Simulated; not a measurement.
Program: an electronic-structure code. Geometries: PBE0-D4/def2-TZVP. ΔE: electronic, gas phase. CCSD(T)/CBS is the MP2 limit (def2-TZVPP, def2-QZVPP) plus CCSD(T) − MP2 in def2-TZVPP, frozen cores. This one scheme is used for every species. DFT in def2-TZVPP. Each species was taken in one conformer, which may not be the lowest.

`C[SiH](N)[SiH2]N` + HCl → `N[SiH2][SiH](N)Cl` + CH₄  (ligand exchange at the Si–C bond)

Question: Is it downhill or uphill in electronic energy at CCSD(T)/CBS, and by how much? (Best estimate.)

Answer: The calculation gave: Downhill: ΔE = -1.26 eV.

Question: What do these levels give: PBE0-D4, ωB97X-V, ωB97M-V, SCS-MP2/def2-TZVPP, MP2/def2-QZVPP, SCS-MP2/def2-QZVPP? (Best estimate.)

Answer: The calculation gave: PBE0-D4 -1.27, ωB97X-V -1.27, ωB97M-V -1.28, SCS-MP2/def2-TZVPP -1.28, MP2/def2-QZVPP -1.30, SCS-MP2/def2-QZVPP -1.30 eV.

Largest T1 diagnostic among the species: 0.011.

In def2-TZVPP, CCSD(T) changes the Hartree–Fock value by +0.17 eV (the triples alone add +0.01 eV) and MP2 changes it by +0.11 eV.

Wall-clock times of runs on species here: MP2/def2-QZVPP single point (2 runs), 6 to 24 s each. They ran on 2 to 4 threads of AMD EPYC 7R13 or Arm Neoverse V2, plus one NVIDIA H100 GPU for one of the runs. Shared hosts and GPUs; development build.
